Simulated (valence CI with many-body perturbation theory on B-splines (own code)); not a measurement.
# Energy levels of Bk90+

Calculated by valence CI with perturbative core correlation (CI+MBPT): five valence electrons over a frozen Dirac-Fock core [He], a basis of 11 s, 11 p, 10 d, 8 f, 5 g, 2 h functions for each j, with the one-electron correlation potential Σ1, the two-electron term Σ2, the three-electron term Σ3, Breit, model QED; selected CI, second order for the rest, scaled by the run's own slope (own B-spline code, finite nucleus).

No measured spectrum was set against this ion. As an estimate, large intervals hold to a few tenths of a per cent, small ones and those within an open d or f shell to about a per cent. Among the levels kept, up to 7600 cm⁻¹ of a level comes from second order outside the variational space, and about a tenth of that is noise between levels of different J, which matters for small intervals.

Levels 1 to 45 of 159, with energies above the lowest level, (2s^2 2p1/2^2 2p3/2) J=3/2. "Leading %" is the weight of the configuration and term that name the level; weights of strongly mixed levels are sums over their largest components and can fall short. In the jj column 3d3/2^4 stands for four electrons in 3d with j = 3/2.

```
No.  Configuration  Term    J  E (Ry)  Leading %      g                      Leading jj
  1        2s2.2p3   2P°  3/2     0.0         50  1.276      2s^2 2p1/2^2 2p3/2 (100 %)
  2        2s2.2p3   4S°  3/2   378.3         56  1.410      2s^2 2p1/2 2p3/2^2 (100 %)
  3        2s2.2p3   2D°  5/2   379.7        100  1.130      2s^2 2p1/2 2p3/2^2 (100 %)
  4        2s2.2p3   2P°  1/2   386.0        100  0.569      2s^2 2p1/2 2p3/2^2 (100 %)
  5         2s.2p4    4P  5/2   418.4         68  1.403      2s 2p1/2^2 2p3/2^2 (100 %)
  6         2s.2p4    2S  1/2   430.1         66  1.925      2s 2p1/2^2 2p3/2^2 (100 %)
  7         2s.2p4    2P  3/2   430.2         54  1.143      2s 2p1/2^2 2p3/2^2 (100 %)
  8        2s2.2p3   2P°  3/2   766.0         50  1.265             2s^2 2p3/2^3 (99 %)
  9         2s.2p4    4P  3/2   800.3         87  1.570        2s 2p1/2 2p3/2^3 (100 %)
 10         2s.2p4    2D  5/2   803.5         68  1.253        2s 2p1/2 2p3/2^3 (100 %)
 11         2s.2p4    2P  1/2   811.7         66  1.305        2s 2p1/2 2p3/2^3 (100 %)
 12         2s.2p4    2D  3/2   811.8         57  0.962        2s 2p1/2 2p3/2^3 (100 %)
 13            2p5   2P°  3/2   856.1         99  1.271          2p1/2^2 2p3/2^3 (99 %)
 14     2s2.2p2.3s    4P  1/2  1093.9         45  1.967         2s^2 2p1/2^2 3s (100 %)
 15     2s2.2p2.3p   2P°  1/2  1106.1         48  0.626      2s^2 2p1/2^2 3p1/2 (100 %)
 16         2s.2p4    4P  1/2  1193.3         42  1.881              2s 2p3/2^4 (100 %)
 17     2s2.2p2.3p   2P°  3/2  1218.9         36  1.307      2s^2 2p1/2^2 3p3/2 (100 %)
 18     2s2.2p2.3d    2D  3/2  1227.9         44  0.771      2s^2 2p1/2^2 3d3/2 (100 %)
 19            2p5   2P°  1/2  1238.2        100  0.569           2p1/2 2p3/2^4 (100 %)
 20     2s2.2p2.3d    2D  5/2  1254.2         38  1.175      2s^2 2p1/2^2 3d5/2 (100 %)
 21     2s2.2p2.3s    4P  3/2  1474.8         88  1.629     2s^2 2p1/2 2p3/2 3s (100 %)
 22     2s2.2p2.3s    2P  1/2  1475.9         67  1.270     2s^2 2p1/2 2p3/2 3s (100 %)
 23     2s2.2p2.3s    2D  5/2  1476.0         66  1.271     2s^2 2p1/2 2p3/2 3s (100 %)
 24     2s2.2p2.3s    2D  3/2  1476.9         64  0.913     2s^2 2p1/2 2p3/2 3s (100 %)
 25     2s2.2p2.3p   4P°  1/2  1486.7         50  1.713  2s^2 2p1/2 2p3/2 3p1/2 (100 %)
 26     2s2.2p2.3p   4D°  3/2  1487.0         53  1.094  2s^2 2p1/2 2p3/2 3p1/2 (100 %)
 27     2s2.2p2.3p   2F°  5/2  1487.8         51  1.005  2s^2 2p1/2 2p3/2 3p1/2 (100 %)
 28     2s2.2p2.3p   2P°  3/2  1493.5         43  1.270   2s^2 2p1/2 2p3/2 3p1/2 (99 %)
 29      2s.2p3.3s   4P°  5/2  1510.8         49  1.545     2s 2p1/2^2 2p3/2 3s (100 %)
 30      2s.2p3.3s   2P°  3/2  1514.1         36  1.375      2s 2p1/2^2 2p3/2 3s (99 %)
 31      2s.2p3.3s   2P°  1/2  1521.3         44  0.814     2s 2p1/2^2 2p3/2 3s (100 %)
 32      2s.2p3.3s   2P°  3/2  1522.6         40  1.350     2s 2p1/2^2 2p3/2 3s (100 %)
 33      2s.2p3.3p    2D  5/2  1523.9         27  1.280  2s 2p1/2^2 2p3/2 3p1/2 (100 %)
 34      2s.2p3.3p    4P  3/2  1524.1         30  1.604  2s 2p1/2^2 2p3/2 3p1/2 (100 %)
 35      2s.2p3.3p    2P  1/2  1533.4         37  1.256  2s 2p1/2^2 2p3/2 3p1/2 (100 %)
 36      2s.2p3.3p    2D  3/2  1533.5         36  0.943  2s 2p1/2^2 2p3/2 3p1/2 (100 %)
 37     2s2.2p2.4s    4P  1/2  1595.6         45  1.982         2s^2 2p1/2^2 4s (100 %)
 38     2s2.2p2.3p   4D°  5/2  1598.6         51  1.389  2s^2 2p1/2 2p3/2 3p3/2 (100 %)
 39     2s2.2p2.3p   2P°  1/2  1599.0         37  1.539  2s^2 2p1/2 2p3/2 3p3/2 (100 %)
 40     2s2.2p2.3p   2D°  3/2  1599.3         53  1.069  2s^2 2p1/2 2p3/2 3p3/2 (100 %)
 41     2s2.2p2.3p   2F°  7/2  1599.6         66  1.187  2s^2 2p1/2 2p3/2 3p3/2 (100 %)
 42     2s2.2p2.4p   2P°  1/2  1600.5         47  0.644       2s^2 2p1/2^2 4p1/2 (99 %)
 43     2s2.2p2.3p   4S°  3/2  1602.2         35  1.414  2s^2 2p1/2 2p3/2 3p3/2 (100 %)
 44     2s2.2p2.3p   2D°  5/2  1602.8         68  1.146  2s^2 2p1/2 2p3/2 3p3/2 (100 %)
 45     2s2.2p2.3p   2P°  1/2  1605.6         87  0.570   2s^2 2p1/2 2p3/2 3p3/2 (99 %)
```

The ionisation energy to 2s2.2p2 3P_0 of the next ion comes out as 29793 eV (NIST: 29800 ± 300 eV (theoretical)). All 159 levels together are meant to be complete up to 2005.9 Ry.

The calculation behind this took 4.1 min (wall time) on one thread of Arm Neoverse N1. The host was shared, so the time is rough.
